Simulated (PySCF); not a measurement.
An unknown is described by computed data only.

Formula: C4H11GaS.

- 1H NMR: chemical shifts (computed TMS as zero) by class: 6.81 (1 H), 6.78 (1 H), 6.05 (1 H), 4.52 (2 H), 1.98 (6 H) ppm [GIAO PBE/pcSseg-1]
- Rotational structure: rotational constants A, B, C: 2.260, 1.296, 1.085 GHz [PBE0-D3(BJ)/def2-SVP]
- UV, first state: lowest singlet excitation: 5.66 eV (219 nm, f = 0.002) [TDDFT wB97X-D/def2-SVPD]
- Valence photoelectron: vertical ionisation energy: 9.32 eV [ΔSCF wB97X-D/def2-SVPD]
- UV, strongest line: among the 10 lowest singlet transitions: S4 at 6.70 eV (185 nm, f = 0.274) [TDDFT wB97X-D/def2-SVPD]
- Dipole: 4.32 D [wB97X-D/def2-SVPD]
- Polarisability: 103.6 au [wB97X-D/def2-SVPD]
- NMR, other nuclei: isotropic shieldings of nuclei other than C and H, by class: 551 (1 S), 1413 (1 Ga) ppm [GIAO PBE/pcSseg-1]
- 13C NMR: chemical shifts (computed TMS as zero) by class: 152.9 (1 C), 144.9 (1 C), 22.8 (2 C) ppm [GIAO PBE/pcSseg-1]
- Triplet: lowest triplet excitation (Tamm–Dancoff): 4.31 eV [TDA wB97X-D/def2-SVPD]

The electronic properties come from PySCF, for the isolated species, density fitting. Levels stand in brackets. The structure is a single PBE0-D3(BJ)/def2-SVP conformer in the gas phase; no vibrational or solvent corrections. The calculation is non-relativistic and has no spin–orbit coupling, an omission that weighs most on gallium. Each NMR value is the plain mean over a class of atoms that symmetry, rotation or inversion makes alike.

**Question.** Propose a structure and show how it fits.

**Answer.** Numbering: `[CH2:1]=[CH:2][GaH2-:3][S+:4]([CH3:5])[CH3:6]`. 4 carbons fall into 3 classes; from least to most shielded: alkene CH carbon [C2] (152.9 ppm), terminal =CH2 carbon [C1] (144.9 ppm), S-methyl carbon [C5/C6] (22.8 ppm, 2 C). Hydrogen classes from least to most shielded: 1 H on an alkene CH carbon, C2 (6.81 ppm), 1 H on a terminal =CH2 carbon, C1 (6.78 ppm), 1 H on a terminal =CH2 carbon, C1 (6.05 ppm), 2 H on a gallium bonded to C, S and 2 H, Ga3 (4.52 ppm), 6 H on 2 S-methyl carbons, C5/C6 (1.98 ppm, a mean of values up to 0.7 ppm apart in this geometry). The other shieldings belong to: 551 ppm, sulfur bonded to 2 C and Ga [S4]; 1413 ppm, gallium bonded to C, S and 2 H [Ga3]. The first electron is taken from the HOMO, whose largest Löwdin shares are 0.33 on the alkene CH carbon, 0.20 on the gallium bonded to C, S and 2 H, 0.12 on the terminal =CH2 carbon and 0.09 on the sulfur bonded to 2 C and Ga. The optimised geometry has point group C1 and is an asymmetric top. Structure: `C=[CH][GaH2-][S+](C)C`. Computed isomers that give other values at the same levels: `[H][Ga]([H])([H])<-[S]1CCCC1` (rotational constant A: 3.558 GHz; this holds for the one conformer computed). The assignments are read from this structure; whether some other isomer fits the data as well wasn't checked. NMR values of atoms bound to Ga lack the spin–orbit term that these neighbours bring.

The values belong to the conformer `[CH2:1]=[CH:2][GaH2-:3][S+:4]([CH3:5])[CH3:6]`: C1–C2–Ga3–S4 -94°, C2–Ga3–S4–C5 56°.

Wall time of the runs with 17 atoms in the input: PBE/pcSseg-1 NMR shielding, 51 s; PBE0-D3(BJ)/def2-SVP geometry optimisation (2 runs), 2.2 min each; TDDFT wB97X-D/def2-SVPD, 5.6 min. They ran on one thread of Arm Neoverse V1 (where recorded). This isn't a like-for-like benchmark. Some hosts were shared, so the times are rough.
